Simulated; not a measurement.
Reactions of H9NOSi3, SMILES `[SiH3]N[SiH2]O[SiH3]`.

Program: an electronic-structure code. Geometries: PBE0-D4/def2-TZVP. ΔE: electronic, gas phase. CCSD(T)/CBS adds triple-zeta CCSD(T) − MP2 to the extrapolated MP2 energy (def2 sets, frozen cores). This one scheme is used for every species. Elements past krypton have def2 core potentials. For Br, In, Se outer-core shells are correlated without core-valence functions, which leaves a few kJ/mol of doubt a bond. Scalar relativity is left out up to krypton. One conformer a species, not always the lowest.

Q: Order these by ΔE at CCSD(T)/CBS, lowest first. (Best estimate.)
A. `[SiH3]N[SiH2]O[SiH3]` + `C[Si](O)(O)Br` → `C[Si](O)(Br)O[SiH3]` + `N[SiH2]O[SiH3]`
B. `[SiH3]N[SiH2]O[SiH3]` + CH₃SH → `CS[SiH2]O[SiH3]` + `N[SiH3]`
C. `[SiH3]N[SiH2]O[SiH3]` + `C=N` → `C=N[SiH2]N[SiH3]` + silanol
D. `[SiH3]N[SiH2]O[SiH3]` + `C=C[SiH2][SiH3]` → `C=C([SiH3])[SiH2][SiH3]` + `O[SiH2]N[SiH3]`
E. `[SiH3]N[SiH2]O[SiH3]` + `[OH][Zn][O][SiH3]` → `[SiH3][O][Zn][O][SiH3]` + `O[SiH2]N[SiH3]`
F. `[SiH3]N[SiH2]O[SiH3]` + H₂Se → `[SiH3]N[SiH2][SeH]` + silanol
G. `[SiH3]N[SiH2]O[SiH3]` + `[OH][InH2]` → disiloxane + `[OH][InH][NH][SiH3]`

A: A (-50.0 kJ/mol), E (-1.0 kJ/mol), B (+9.4 kJ/mol), G (+45.4 kJ/mol), F (+56.8 kJ/mol), C (+81.3 kJ/mol), D (+99.8 kJ/mol).

Largest T1 diagnostic: 0.017, for `[OH][InH2]`.

Wall times of runs on species here: PBE0-D4/def2-TZVP vibrational analysis (14 runs), 4.5 s to 3.5 min each. They ran on 2 to 4 threads of various AMD EPYC, Arm Neoverse and Intel Xeon processors (where recorded), plus one NVIDIA H100 GPU for 2 of the runs. Some shared hosts and GPUs; development build.
